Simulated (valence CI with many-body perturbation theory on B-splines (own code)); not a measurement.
The numbers below are computed, except where a source is named.
## Level structure of Cn41+

Level of theory: relativistic CI+MBPT: three valence electrons over a frozen Dirac-Fock core [Xe] 4f14, a basis of 7 s, 7 p, 8 d, 6 f, 4 g, 1 h functions for each j, with the one-electron correlation potential Σ1 (screened to all orders), the two-electron term Σ2, the three-electron term Σ3, Breit, model QED; selected single and double excitations, second order for the rest, scaled by the run's own slope (own B-spline code, finite nucleus).

The last digits are not significant, and no measured levels were compared; by estimate large intervals hold to a few tenths of a per cent, small ones and those within an open d or f shell to about a per cent. The list stops below the first excitations out of the core. The start configuration was taken from a lighter ion of the sequence.

Levels 1 to 19 of 19, with energies above the lowest level, (5d3/2^3) J=3/2. "Leading %" is the weight of the configuration and term that name the level; weights of strongly mixed levels are sums over their largest components and can fall short. In the jj column 3d3/2^4 stands for four electrons in 3d with j = 3/2.

| No. | Configuration | Term | J | E (cm⁻¹) | Leading % | Leading jj | Second component |
| --- | --- | --- | --- | --- | --- | --- | --- |
| 1 | 5d3 | 2D | 3/2 | 0 | 42 | 5d3/2^3 (99 %) | 40 % 5d3 4F |
| 2 | 5d3 | 4F | 5/2 | 305140 | 79 | 5d3/2^2 5d5/2 (100 %) | 19 % 5d3 2D |
| 3 | 5d3 | 4P | 3/2 | 318630 | 38 | 5d3/2^2 5d5/2 (100 %) | 34 % 5d3 4F |
| 4 | 5d3 | 4P | 1/2 | 333400 | 56 | 5d3/2^2 5d5/2 (100 %) | 44 % 5d3 2P |
| 5 | 5d3 | 2H | 9/2 | 333430 | 50 | 5d3/2^2 5d5/2 (100 %) | 40 % 5d3 2G |
| 6 | 5d3 | 2G | 7/2 | 334030 | 50 | 5d3/2^2 5d5/2 (99 %) | 26 % 5d3 4F |
| 7 | 5d3 | 2D | 5/2 | 395590 | 51 | 5d3/2^2 5d5/2 (99 %) | 25 % 5d3 2F |
| 8 | 5d3 | 4F | 7/2 | 633510 | 72 | 5d3/2 5d5/2^2 (100 %) | 26 % 5d3 2G |
| 9 | 5d3 | 4F | 9/2 | 648230 | 48 | 5d3/2 5d5/2^2 (99 %) | 40 % 5d3 2H |
| 10 | 5d3 | 4P | 3/2 | 657820 | 40 | 5d3/2 5d5/2^2 (100 %) | 36 % 5d3 2D |
| 11 | 5d3 | 2P | 1/2 | 665700 | 56 | 5d3/2 5d5/2^2 (100 %) | 44 % 5d3 4P |
| 12 | 5d3 | 4P | 5/2 | 666370 | 49 | 5d3/2 5d5/2^2 (99 %) | 29 % 5d3 2D |
| 13 | 5d3 | 2H | 11/2 | 673130 | 100 | 5d3/2 5d5/2^2 (100 %) |  |
| 14 | 5d3 | 2F | 7/2 | 693350 | 74 | 5d3/2 5d5/2^2 (99 %) | 24 % 5d3 2G |
| 15 | 5d3 | 2F | 5/2 | 693760 | 44 | 5d3/2 5d5/2^2 (99 %) | 44 % 5d3 2D |
| 16 | 5d3 | 2D | 3/2 | 746050 | 84 | 5d3/2 5d5/2^2 (99 %) | 12 % 5d3 2P |
| 17 | 5d3 | 2G | 9/2 | 976470 | 47 | 5d5/2^3 (100 %) | 42 % 5d3 4F |
| 18 | 5d3 | 2P | 3/2 | 1008400 | 45 | 5d5/2^3 (99 %) | 36 % 5d3 2D |
| 19 | 5d3 | 2D | 5/2 | 1034700 | 57 | 5d5/2^3 (99 %) | 21 % 5d3 2F |

The ionisation energy to 5d2 3F_2 of the next ion comes out as 1536 eV. All 19 levels together are meant to be complete up to 1067800 cm⁻¹.

The run behind this took 52 s (wall time) on one thread of Intel Xeon at 2.3 GHz. The host was shared with other jobs, which can slow a run.
